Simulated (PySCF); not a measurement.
**A survey of ²⁹Si NMR shifts**

PySCF 2.14.0 with density-fitted response routines calculation with shieldings: GIAO PBE0/pcSseg-1 and structure optimised with GFN2-xTB; relativity neglected, equivalent nuclei averaged, one computed conformer, in vacuum.

Shieldings were converted by a linear fit to measured shifts: ²⁹Si (scatter 8.9 ppm rms, 25.8 ppm with the 6 outliers that the fit left out vs TMS, solution or neat liquid). Occasional misses reach two or three times the rms, and more in compound classes unlike the fitted ones.

**Question.** Give the ²⁹Si shifts of `CN[SiH2]O[SiH3]`, `CCC[P@]1(=O)C(C)=C1[SiH3]`, `OCCC1=C(CO)[SiH2][SiH2]1`, `CO[SiH2]N[SiH3]`, `C=C[C@H](F)[SiH3]`.

**Answer.** 
| compound | environment | δ (ppm) |
| --- | --- | --- |
| [CH3:1][NH:2][SiH2:3][O:4][SiH3:5] | Si3: silicon bonded to N, O, 2 H | -35.8 |
| [CH3:1][NH:2][SiH2:3][O:4][SiH3:5] | Si5: silicon bonded to O, 3 H | -43.9 |
| CCC[P@]1(=O)C(C)=C1[SiH3] | silicon bonded to C, 3 H | -87.4 |
| [OH:1][CH2:2][CH2:3][C:4]1=[C:5]([CH2:6][OH:7])[SiH2:8][SiH2:9]1 | Si8: silicon bonded to C, Si, 2 H, in a 4-membered ring | -62.3 |
| [OH:1][CH2:2][CH2:3][C:4]1=[C:5]([CH2:6][OH:7])[SiH2:8][SiH2:9]1 | Si9: silicon bonded to C, Si, 2 H, in a 4-membered ring | -65.1 |
| [CH3:1][O:2][SiH2:3][NH:4][SiH3:5] | Si3: silicon bonded to N, O, 2 H | -26.0 |
| [CH3:1][O:2][SiH2:3][NH:4][SiH3:5] | Si5: silicon bonded to N, 3 H | -58.9 |
| C=C[C@H](F)[SiH3] | silicon bonded to C, 3 H | -60.5 |

Run times: 5 timed runs behind this (PBE0/pcSseg-1 NMR shielding; inputs of 12 to 22 atoms) took 6.1 to 92 s of wall time each (median 14 s), on one thread of various AMD EPYC and Arm Neoverse processors. The hosts were shared with other jobs, which can slow a run.
